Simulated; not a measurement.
Species: Pu. Configuration: [Rn] 5f6 7s2. Calculated with a radial shooting solver on a logarithmic mesh with Libxc functionals: Dirac Kohn-Sham, exchange-only B88, spin-unpolarised, spherical densities, point nucleus; open shells fill j = l - 1/2 first.

Normalised radial functions P(r) = r R(r) (large component), r in bohr:

```
   r/bohr * 5d5/2, o 5f7/2 (the largest magnitude, 1.14, reaches the edge; | marks zero, & curves that meet)
  0.00315                             &
 0.005091                             &
 0.008294                             &
   0.0134                             o*
  0.02184                             o *
  0.03557                             o    *
  0.05749                             |o       *
  0.09365                             |  o        *
   0.1513                             |*      o
   0.2465             *               |         o
   0.3984                          *  | o
   0.6491               o             |                          *
    1.049        o                    |                      *
    1.709              o              |     *
    2.762                      o      *
    4.499                          o  *
     7.27                            o*
    11.84                             &
```

5d5/2: eigenvalue -100.06 eV, 2 radial nodes at r = 0.154, 0.418 bohr, <r> = 0.857 bohr, 90 % of the charge inside 1.25 bohr. 5f7/2 (empty): eigenvalue -0.157 eV, 1 radial node at r = 0.422 bohr, <r> = 1.56 bohr, 90 % of the charge inside 2.65 bohr.

Time and hardware: the calculation behind this took 0.3 s (wall time) on one thread (processor not recorded).
